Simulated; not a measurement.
Nd2+, 58 electrons, occupied as [Xe] 4f4. All-electron calculation, Dirac Kohn-Sham, PBE, spin-unpolarised, spherical densities, point nucleus; open shells are shared between the two j in proportion to 2j + 1; speed of light set to 116.481 atomic units (0.85 times the physical value, a model run). Program: a radial shooting solver on a logarithmic mesh with Libxc functionals.

Unscreened Slater integrals over Kohn-Sham orbitals (eV). Large and small components are both included.

integral          value
F0(4f7/2,4f7/2)  22.911
F2(4f7/2,4f7/2)  10.330
F4(4f7/2,4f7/2)  6.3775
F6(4f7/2,4f7/2)  4.5596
F0(4f7/2,4f5/2)  23.143
F2(4f7/2,4f5/2)  10.450
F4(4f7/2,4f5/2)  6.4543
G2(4f7/2,4f5/2)  10.428
G4(4f7/2,4f5/2)  6.4415
G6(4f7/2,4f5/2)  4.6063
F0(4f7/2,5p3/2)  16.270
F2(4f7/2,5p3/2)  6.1180
G2(4f7/2,5p3/2)  3.7947
G4(4f7/2,5p3/2)  2.8002
F0(4f7/2,5p1/2)  17.194
G4(4f7/2,5p1/2)  3.2033
F0(4f5/2,4f5/2)  23.380
F2(4f5/2,4f5/2)  10.575
F4(4f5/2,4f5/2)  6.5345
F0(4f5/2,5p3/2)  16.356
F2(4f5/2,5p3/2)  6.0864
G2(4f5/2,5p3/2)  3.7165
G4(4f5/2,5p3/2)  2.7526
F0(4f5/2,5p1/2)  17.294
G2(4f5/2,5p1/2)  4.3090
F0(5p3/2,5p3/2)  14.094
F2(5p3/2,5p3/2)  7.5936
F0(5p3/2,5p1/2)  14.591
G2(5p3/2,5p1/2)  7.7398
F0(5p1/2,5p1/2)  15.163

The run behind this took 0.15 s of wall time on one thread (processor not recorded).
